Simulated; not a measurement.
Computed with an electronic-structure code on PBE0-D4/def2-TZVP structures; ΔE is electronic, products minus reactants. CCSD(T)/CBS is the MP2 limit (def2-TZVPP, def2-QZVPP) plus CCSD(T) − MP2 in def2-TZVPP, frozen cores. This one scheme is used for every species. DFT in def2-TZVPP. B3LYP here is the variant with VWN-RPA as its local correlation; programs differ in this. HSE06 is defined as in plane-wave codes. For Ge outer-core shells are correlated without core-valence functions, which leaves a few kJ/mol of doubt a bond. Scalar relativity is left out up to krypton. One conformer a species, not always the lowest.

Reaction (ligand exchange at the Si–C bond): `BC[SiH2]F` + `C[NH][GeH3]` → `C[N]([GeH3])[SiH2]F` + `BC`

```
             level  ΔE (kJ/mol)  difference from CCSD(T)/CBS
            PBE-D4        -57.7                          8.5
            B97M-V        -63.6                          2.6
          B3LYP-D4        -66.9                         -0.7
        r2SCAN0-D4        -63.1                          3.1
            B2PLYP        -65.2                          1.0
            r2SCAN        -60.7                          5.5
             B3LYP        -60.9                          5.3
           r2SCANh        -61.1                          5.1
           r2SCAN0        -61.8                          4.4
             HSE06        -56.5                          9.7
             BHLYP        -64.9                          1.3
         CAM-B3LYP        -64.5                          1.7
RPA@PBE/def2-TZVPP        -65.6                          0.6
       HF/def2-SVP        -68.3                         -2.1
     HF/def2-QZVPP        -67.6                         -1.4
      HF/CBS(def2)        -67.6                         -1.4
       CCSD(T)/CBS        -66.2                            0
```

Largest T1 diagnostic among the species: 0.012.

The D4 term adds −6.0 kJ/mol with B3LYP and −3.4 kJ/mol with PBE0; it sums over pairs of atoms, weighted by their polarisabilities, and B3LYP, whose exchange is more repulsive, gets the larger term. Leaving LDA and LC-ωPBE aside and taking each functional with its dispersion term where it has one, the values, not all of them listed here, spread over 13.0 kJ/mol, from BHLYP-D4 to PBE-D4. LDA lies −6.8 kJ/mol from PBE without D4. From BLYP to BHLYP (50 % exact exchange), in def2-TZVPP and without D4, ΔE moves by −6.6 kJ/mol.

CCSD(T)/CBS has its own doubt, a few kJ/mol and more with outer-core shells, so smaller differences from it don't rank the levels.

Wall-clock times of runs on species here (7 to 13 atoms): LC-wPBE/def2-TZVPP single point (3 runs), 1.5 to 16 s each on 2 threads, plus one NVIDIA H100 GPU for one of the runs; B3LYP-D4/def2-TZVPP single point (4 runs), 2.4 to 6.5 s each on 2 threads, plus one NVIDIA H100 GPU for one of the runs; B97M-V/def2-TZVPP single point (4 runs), 3.1 to 25 s each on 2 threads, plus one NVIDIA H100 GPU for one of the runs; PBE0-D4/def2-TZVP vibrational analysis (4 runs), 38 s to 2.8 min each on 2 threads, plus one NVIDIA H100 GPU for one of the runs. The processor was Arm Neoverse V2 (where recorded). Some hosts and some GPUs were shared with other jobs. The program was a development build.
